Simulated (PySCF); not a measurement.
**Telling isomers of C7H4NOP apart by NMR**

One computed conformer, non-relativistic, fast rotation and ring inversion assumed for equivalent nuclei, gas phase. σ from GIAO-PBE0/pcSseg-1; geometry: GFN2-xTB; PySCF 2.14.

Referencing at the same level of theory: TMS for ¹H (σ = 31.72 ppm) and ¹³C (σ = 186.93 ppm). Splittings of carbon signals by F and P are missing where no couplings were computed. Where no couplings were computed, multiplicities follow the n + 1 count of equivalent neighbours, and m marks all less simple cases (inequivalent or close neighbours, rings, F or P nearby). Shifts are as computed. Against solution values, carbons near 30 ppm lie about +3 ppm off and those near 130 ppm about +5 ppm. Of 1211 compounds with measured shifts, 218 miss one by over three times the rms of a fit or turn the order of signals round; such compounds aren't used in these exercises.

(1) Tabulate the signals of `C#Cc1cpcnc1C=O`, `C#Cc1cncpc1C=O`, `C#Cc1pc(C)oc1C#N`, `N#Cc1ccc(C=O)pc1` and their relative energies.

(2) What is the quickest way to tell C#Cc1cpcnc1C=O from N#Cc1ccc(C=O)pc1?

(3) What is the quickest way to tell C#Cc1pc(C)oc1C#N from N#Cc1ccc(C=O)pc1?

(4) What is the quickest way to tell C#Cc1cpcnc1C=O from C#Cc1cncpc1C=O?

Results:

(1) 
```tsv
SMILES	carbon types	δC	δH	E rel. (kcal/mol)
C#Cc1cpcnc1C=O	3×C 4×CH	201.1, 186.5, 184.2, 153.0, 122.7, 103.5, 86.1	10.71 (m, 1H), 10.49 (s, 1H), 10.12 (m, 1H), 3.72 (s, 1H)	41.8
C#Cc1cncpc1C=O	3×C 4×CH	198.3, 194.2, 182.3, 159.7, 125.7, 98.7, 83.5	11.01 (m, 1H), 10.87 (m, 1H), 9.43 (m, 1H), 3.43 (s, 1H)	42.7
C#Cc1pc(C)oc1C#N	5×C 1×CH 1×CH3	210.7, 147.9, 143.4, 115.3, 105.6, 78.2, 22.1	3.82 (s, 1H), 2.84 (m, 3H)	44.2
N#Cc1ccc(C=O)pc1	3×C 4×CH	196.9, 176.1, 174.8, 143.6, 139.5, 125.5, 124.3	10.32 (m, 1H), 9.80 (m, 1H), 8.32 (m, 1H), 8.18 (m, 1H)	0.0
```

Energies are electronic energies at PBE0/pcSseg-1 on these geometries, without zero-point or thermal terms, each for the one conformer computed, which needn't be the lowest.

(2) Both give the same number of carbon signals, with the same numbers of each carbon type, so the positions decide. The first has an alkyne carbon (C) at 86.1 ppm, the second an aromatic CH at 143.6 ppm. Their most deshielded carbons lie at 201.1 and 196.9 ppm.

(3) Both give the same number of carbon signals, but DEPT or the intensities differ. The first has a methyl carbon on an aromatic ring (CH3) at 22.1 ppm, the second an aldehyde carbonyl carbon (CH) at 196.9 ppm. Their most deshielded carbons lie at 210.7 and 196.9 ppm. In the proton spectra the most deshielded non-exchanging signals are 3.82 (s, 1H) and 10.32 (m, 1H).

(4) Both give the same number of carbon signals, with the same numbers of each carbon type, so the positions decide. The first has a substituted aromatic carbon next to a ring nitrogen (C) at 153.0 ppm, the second a substituted aromatic carbon (C) at 182.3 ppm. Their most deshielded carbons lie at 201.1 and 198.3 ppm.

Time and hardware: 4 timed runs behind this (PBE0/pcSseg-1 NMR shielding; inputs of 14 atoms) took 29 s to 2.1 min of wall time each, on one thread of Arm Neoverse V2 (where recorded). Some hosts were shared with other jobs.
